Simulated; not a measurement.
Reactions of CH8B2Si (`BC(B)[SiH3]`).

Isolated molecules relaxed with PBE0-D4/def2-TZVP; ΔE leaves out vibrations. CCSD(T)/CBS adds triple-zeta CCSD(T) − MP2 to the extrapolated MP2 energy (def2 sets, frozen cores). This one scheme is used for every species. Double bonds are as drawn, so ΔE can hold a change between cis and trans. Functionals use def2-TZVPP. Elements past krypton have def2 core potentials. For As, Br, Te outer-core shells are correlated without core-valence functions, which leaves a few kJ/mol of doubt a bond. Scalar relativity is left out up to krypton. Each species was taken in one conformer, which may not be the lowest. Close contacts that the SMILES don't draw, and that count in the energies: Br···Al 2.72 Å in `[OH][AlH][CH2]Br`.

| reaction | CCSD(T)/CBS(def2) (eV) |
| --- | --- |
| `BC(B)[SiH3]` + `C=CN([SiH3])[SiH2]Cl` → `BN([SiH3])C=C` + `BC([SiH3])[SiH2]Cl` | -0.71 |
| `BC(B)[SiH3]` + `CC([SiH3])CO` → `BC([SiH3])B[SiH3]` + `CCCO` | ? |
| `BC(B)[SiH3]` + `N=C=O` → `BN=C=O` + `BC[SiH3]` | ? |
| `BC(B)[SiH3]` + `BO` → `BOB` + `BC[SiH3]` | ? |
| `BC(B)[SiH3]` + `[OH][AlH][CH2]Br` → `B[CH2][AlH][OH]` + `BC([SiH3])Br` | 0.04 |
| `BC(B)[SiH3]` + `N[AsH]O` → `B[AsH]N` + `BC(O)[SiH3]` | 1.48 |
| `BC(B)[SiH3]` + H₂Te → `B[TeH]` + `BC[SiH3]` | -0.48 |
| `BC(B)[SiH3]` + `C#C` → `BC([SiH3])C#C` + BH₃ | 0.66 |
| `BC(B)[SiH3]` + `C=C/C(F)=C\F` → `B/C=C(\F)C=C` + `BC(F)[SiH3]` | 0.19 |
| `BC(B)[SiH3]` + `CO[SiH2]S` → `CO[SiH2]S[SiH3]` + `BCB` | -0.39 |

Problem. Fill in the missing values. (An estimate is asked.)

Solution. Computed: `BC(B)[SiH3]` + `CC([SiH3])CO` → `BC([SiH3])B[SiH3]` + `CCCO`: +0.05 eV; `BC(B)[SiH3]` + `N=C=O` → `BN=C=O` + `BC[SiH3]`: -0.77 eV; `BC(B)[SiH3]` + `BO` → `BOB` + `BC[SiH3]`: -0.76 eV.

Largest T1 diagnostic: 0.018, for `N=C=O`.

Wall-clock times of runs on species here (3 to 15 atoms): PBE0-D4/def2-TZVPP single point (29 runs), 0.25 to 6 s each on 2 to 4 threads, plus one NVIDIA H100 GPU for 2 of the runs; PBE0-D4/def2-TZVP vibrational analysis (21 runs), 1.5 s to 3.7 min each on 2 to 4 threads, plus one NVIDIA H100 GPU for 2 of the runs. They ran on various AMD EPYC, Arm Neoverse and Intel Xeon processors (where recorded). Some hosts and some GPUs were shared with other jobs. The program was a development build.
